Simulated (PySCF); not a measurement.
Numbering as in the mapped SMILES `[CH3:1][CH:2]([CH3:3])[O:4][SiH2:5][SiH:6]([SiH3:7])[SiH3:8]`. Each H is labelled by its parent atom.

- structure optimised with PBE0-D3(BJ)/def2-SVP
- σ from GIAO-HF/pcSseg-1
- code: PySCF 2.14
- non-relativistic Hamiltonian, rapidly exchanging positions averaged, one computed conformer, isolated molecule

Referencing at the same level of theory: $^{13}$C and $^{1}$H and $^{29}$Si vs TMS; $^{17}$O vs H2O.

| atoms | nucleus | count | δ (ppm) |
| --- | --- | --- | --- |
| H(C2) | $^{1}$H | 1 | 3.13 |
| O4 | $^{17}$O | 1 | 22.7 |
| C1/C3 | $^{13}$C | 2 | 24.9 |
| Si7/Si8 | $^{29}$Si | 2 | ? |
| C2 | $^{13}$C | 1 | 62.9 |
| H(Si7)/H(Si8) | $^{1}$H | 6 | ? |
| Si5 | $^{29}$Si | 1 | -23.6 |
| H(Si6) | $^{1}$H | 1 | 2.59 |
| H(C1)/H(C3) | $^{1}$H | 6 | ? |
| H(Si5) | $^{1}$H | 2 | 4.63 |
| Si6 | $^{29}$Si | 1 | -118.1 |

Question: Estimate the values marked ?.

Answer: 
- H(Si7)/H(Si8): 3.48 ppm, hydrogen on a silicon bonded to Si
- H(C1)/H(C3): 1.20 ppm, hydrogen on a methyl carbon
- Si7/Si8: -89.4 ppm, silicon bonded to Si, 3 H

Shifts are as computed. Against solution values, carbons near 30 ppm lie about -0 ppm off and those near 130 ppm about +7 ppm. Of 1211 compounds with measured shifts, 218 miss one by over three times the rms of a fit or turn the order of signals round; such compounds aren't used in these exercises. Experimental scales use liquid or dissolved standards, which lie at an offset from isolated H2O (liquid H2O: subtract about 36 ppm).

The HF/pcSseg-1 NMR shielding run behind this (24 atoms in its input) took 41 s of wall time on one thread (processor not recorded).
